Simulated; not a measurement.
`CC1CB1O` + `[OH][Ti]([SH])([Cl])[Cl]` → `C[O][Ti]([SH])([Cl])[Cl]` + `OB1CC1`  (substitution at a C–C bond)

Computed with an electronic-structure code on PBE0-D4/def2-TZVP structures; ΔE is electronic, products minus reactants. CCSD(T)/CBS adds triple-zeta CCSD(T) − MP2 to the extrapolated MP2 energy (def2 sets, frozen cores). Functionals use def2-TZVPP. B3LYP here is the variant with VWN-RPA as its local correlation; programs differ in this. For Ti outer-core shells are correlated without core-valence functions, which leaves a few kJ/mol of doubt a bond. Scalar relativity is left out up to krypton. Each species was taken in one conformer, which may not be the lowest.

| level | ΔE (kJ/mol) | difference from CCSD(T)/CBS |
| --- | --- | --- |
| PBE-D4 | 26.8 | -2.7 |
| r2SCAN-D4 | 27.0 | -2.5 |
| PBE0-D4 | 29.1 | -0.4 |
| B3LYP-D4 | 22.7 | -6.8 |
| ωB97X-V | 27.6 | -1.9 |
| r2SCAN | 27.2 | -2.3 |
| PBE0 | 28.7 | -0.8 |
| B3LYP | 21.4 | -8.1 |
| MP2/def2-TZVPP | 27.7 | -1.8 |
| SCS-MP2/def2-TZVPP | 24.6 | -4.9 |
| CCSD/def2-TZVPP | 27.7 | -1.8 |
| MP2/def2-QZVPP | 29.8 | 0.3 |
| SCS-MP2/def2-QZVPP | 26.9 | -2.6 |
| HF/CBS(def2) | 21.0 | -8.5 |
| MP2/CBS(def2) | 31.3 | 1.8 |
| CCSD/CBS(def2) | 31.2 | 1.7 |
| CCSD(T)/CBS | 29.5 | 0 |

Largest T1 diagnostic among the species: 0.026, so the coupled-cluster value is less sure than usual.

In def2-TZVPP, CCSD(T) changes the Hartree–Fock value by +5.3 kJ/mol (the triples alone add −1.7 kJ/mol) and MP2 changes it by +7.0 kJ/mol.

CCSD(T)/CBS has its own doubt, a few kJ/mol and more with outer-core shells, so smaller differences from it don't rank the levels.

Wall-clock times of runs on species here (7 to 12 atoms): PBE-D4/def2-TZVPP single point (4 runs), 0.9 to 3.6 s each on 2 to 4 threads, plus one NVIDIA H100 GPU for one of the runs; PBE0-D4/def2-TZVP vibrational analysis (3 runs), 37 s to 2.3 min each on 2 to 4 threads. They ran on various AMD EPYC and Arm Neoverse processors (where recorded). Some hosts and some GPUs were shared, and the program was a development build.
